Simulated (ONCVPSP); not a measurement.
## astatine (At): variants of one ONCV potential

Base potential:

astatine, optimised norm-conserving Vanderbilt (ONCV), made with ONCVPSP 4.0.1 (Wu-Cohen, scalar-relativistic). Core [Xe] 4f14, reference 5d10 6s2 6p5. Waves: 6s: rc 1.85 bohr, ncon 3, nbas 7, qcut 3.8 1/bohr, local; 6p: rc 1.85 bohr, ncon 4, nbas 8, qcut 4.7 1/bohr, 1 projector; 5d: rc 1.85 bohr, ncon 4, nbas 9, qcut 8.2 1/bohr, 1 projector. Local part: the s channel. Core correction: Teter function, fcfact 5.5, rcfact 1.3.

All-electron outer shells of the reference configuration (Wu-Cohen, scalar-relativistic, ld1.x):

```tsv
shell	level (eV)	outermost node (bohr)	outermost maximum (bohr)
5s	-186.52	0.43	0.74
5p	-116.78	0.46	0.81
5d	-39.57	0.49	0.97
6s	-19.43	0.93	1.70
6p	-6.69	1.07	2.16
```

Cutoffs, loose and tight: the cutoffs (Ha) at which the residual kinetic energy of the hardest occupied pseudo-wave falls to 1 and 0.1 mHa per electron. They do not see the model core or the augmentation charge, which bear on the density cutoff. Test errors are all-electron minus pseudo excitation energies from the reference, over the configurations 5d10 6s2 6p4; 5d10 6s2 6p3; 5d10 6s2 6p2; 5d9 6s2 6p6. A dash means not determined; rows that change the core or the reference have their own tests.

| change | outcome | cutoff, loose | cutoff, tight | bound ghosts | GHOST(+) flags above zero | largest test error (meV) |
| --- | --- | --- | --- | --- | --- | --- |
| base | generated | 26 Ha | 50 Ha | none | none | -242 |
| core correction Teter function, fcfact 5.5, rcfact 0.94 | generated | 26 Ha | 50 Ha | none | none | -212 |
| core correction Teter function, fcfact 5.5, rcfact 1.1 | generated | 26 Ha | 50 Ha | none | none | -224 |
| core correction Teter function, fcfact 5.5, rcfact 1.22 | generated | 26 Ha | 50 Ha | none | none | -235 |
| core correction Teter function, fcfact 5.5, rcfact 1.4 | generated | 26 Ha | 50 Ha | none | none | -251 |
| core correction Teter function, fcfact 5.5, rcfact 1.46 | generated | 26 Ha | 50 Ha | none | none | -255 |
| core correction Teter function, fcfact 5.5, rcfact 1.66 | generated | 26 Ha | 50 Ha | none | none | -267 |
| core correction Teter function, fcfact 5.5, rcfact 1.78 | generated | 26 Ha | 50 Ha | none | none | -275 |
| core correction Teter function, fcfact 5.5, rcfact 1.9 | generated | 26 Ha | 50 Ha | none | none | -283 |
| core correction Teter function, fcfact 5.5, rcfact 2.02 | generated | 26 Ha | 50 Ha | none | none | -294 |

Reading the sweep of the rcfact (base included, trends over the rows without a ghost): The loose cutoff stays near 26 Ha. The median size of the test errors (rows with all tests solved) is not monotonic: lowest 2.1 meV at 1.78, highest 34.5 meV at 2.02.

Cost: 10 timed runs behind this needed 4.2 to 4.4 s of wall time each (median 4.3 s), on one thread (processor not recorded).
